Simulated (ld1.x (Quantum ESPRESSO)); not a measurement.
# Pseudopotential generation for zirconium: TM, PBE, scalar-relativistic.

```json
{
  "Element": "zirconium (Zr)",
  "Generator": "ld1.x (Quantum ESPRESSO) 7.5",
  "Type": "norm-conserving Troullier–Martins (Kleinman–Bylander form)",
  "Functional": "PBE",
  "Relativity": "scalar-relativistic",
  "Frozen core": "[Ar] 3d10 4s2",
  "Valence charge": "10",
  "Reference configuration": "4p6 4d2 5s0 5p0 (charge +2)",
  "Partial waves": "4p (bound): rc 1.30 bohr; 4d (bound): rc 1.60 bohr; 5s (bound, empty): rc 2.80 bohr",
  "Local potential": "the s channel",
  "Core correction": "Bessel-smoothed model core inside 0.80 bohr"
}
```

All-electron outer shells of the reference configuration (PBE, scalar-relativistic, ld1.x):

| shell | level (eV) | outermost node (bohr) | outermost maximum (bohr) |
| --- | --- | --- | --- |
| 4s | -68.99 | 0.55 | 1.08 |
| 4p | -46.92 | 0.56 | 1.17 |
| 4d | -17.30 | 0.58 | 1.57 |
| 5s | -16.04 | 1.45 | 2.85 |
| 5p | -11.67 | 1.66 | 3.44 |

Task: Estimate the cutoffs (Ry, on a coarse ladder) from which the occupation-weighted sum of valence levels, in a spherical-Bessel basis at the reference potential, stays within 10 and 1 mRy of its value at 400 Ry.

Result: 60 Ry and 110 Ry.

Task: Does the potential have ghost states?

Result: No extra level below or beside the all-electron valence levels (p, d, s, f tested).

Task: Which valence shell sets the plane-wave cutoff?

Result: 4p: its level needs 90 Ry to come within 1 mRy, against 40 Ry for 4d.

Task: Tests: 4p6 4d2 5s2 5p0; 4p6 4d2 5s1 5p0; 4p6 4d1 5s0 5p0; 4p6 4d2.5 5s1.5 5p0; 4p6 4d3 5s0 5p0; 4p5 4d2 5s2 5p0; 4p6 4d3 5s1 5p0. Which has the largest error in its energy relative to the reference configuration, and how large is it?

Result: 4p5 4d2 5s2 5p0, with -456 meV (all-electron minus pseudo) on +17.92 eV.

Timing: the run behind this took 1.5 s of wall time on one thread (processor not recorded).
